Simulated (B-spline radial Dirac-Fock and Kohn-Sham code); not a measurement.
## Compton profile of Ra⁵¹⁺

System: the Ra⁵¹⁺ ion in the configuration 1s2 2s2 2p6 3s2 3p6 3d10 4s2 4p6 4d1.

Input file task.json (cfg lists n, l and occupation; rrms is the nuclear radius in fm):

```json
{"items": [{
  "Z": 88,
  "q": 51,
  "cfg": [[1, 0, 2], [2, 0, 2], [2, 1, 6], [3, 0, 2], [3, 1, 6], [3, 2, 10], [4, 0, 2], [4, 1, 6], [4, 2, 1]],
  "A": 226,
  "rrms": 5.7211,
  "do": ["scatter"],
  "s": [0.0, 0.05, 0.1, 0.15, 0.2, 0.25, 0.3, 0.35, 0.4, 0.45, 0.5, 0.6, 0.7, 0.8, 0.9, 1.0, 1.1, 1.2, 1.4, 1.6, 1.8, 2.0, 2.5, 3.0, 3.5, 4.0, 5.0, 6.0],
  "pz": [0, 0.1, 0.13, 0.18, 0.24, 0.31, 0.42, 0.55, 0.73, 0.98, 1.3, 1.7, 2.3, 3.1, 4.1, 5.4, 7.2, 9.5, 13.0, 17.0, 22.0],
  "hv_scatter": [1000, 2000, 5000, 8047.8, 10000, 17479.3, 100000, 200000]
}]}
```

Command: `python xray_run.py task.json out`

Calculated with a radial finite-basis atomic code, using the impulse approximation on Dirac-Fock densities. pz is in atomic units of momentum; subshell profiles are per electron, for a selection of subshells; open shells are spread over both j values by their weights.

```tsv
pz	J total	J 3s1/2	J 4s1/2	J 4p1/2	J 4d5/2
0	1.451	0.0608	0.105	0.0671	0.0528
0.55	1.446	0.0604	0.103	0.0671	0.0528
0.73	1.443	0.0602	0.102	0.0671	0.0528
0.98	1.436	0.0597	0.0990	0.0671	0.0528
1.3	1.424	0.0589	0.0944	0.0669	0.0528
1.7	1.404	0.0577	0.0874	0.0666	0.0527
2.3	1.365	0.0552	0.0750	0.0654	0.0527
3.1	1.296	0.0511	0.0573	0.0622	0.0523
4.1	1.187	0.0449	0.0376	0.0551	0.0509
5.4	1.030	0.0361	0.0212	0.0417	0.0463
7.2	0.8335	0.0244	0.0143	0.0227	0.0346
9.5	0.6621	0.0134	0.0137	0.00917	0.0177
13	0.4935	0.00601	0.00740	0.00629	0.00491
17	0.3385	0.00488	0.00220	0.00485	0.00327
22	0.2082	0.00442	0.00156	0.00175	0.00279
```

J(0) = 1.451. The 4p3/2 subshell gives the largest part, 20 %.

Mean momentum ⟨p⟩ by subshell (a.u.): 1s1/2 102, 2s1/2 36.5, 2p1/2 47.5, 2p3/2 39.3, 3s1/2 18.6, 3p1/2 22.1, 3p3/2 19.7, 3d3/2 23.5, 3d5/2 22.7, 4s1/2 11.3, 4p1/2 12.7, 4p3/2 11.8, 4d3/2 13.4, 4d5/2 13.1.
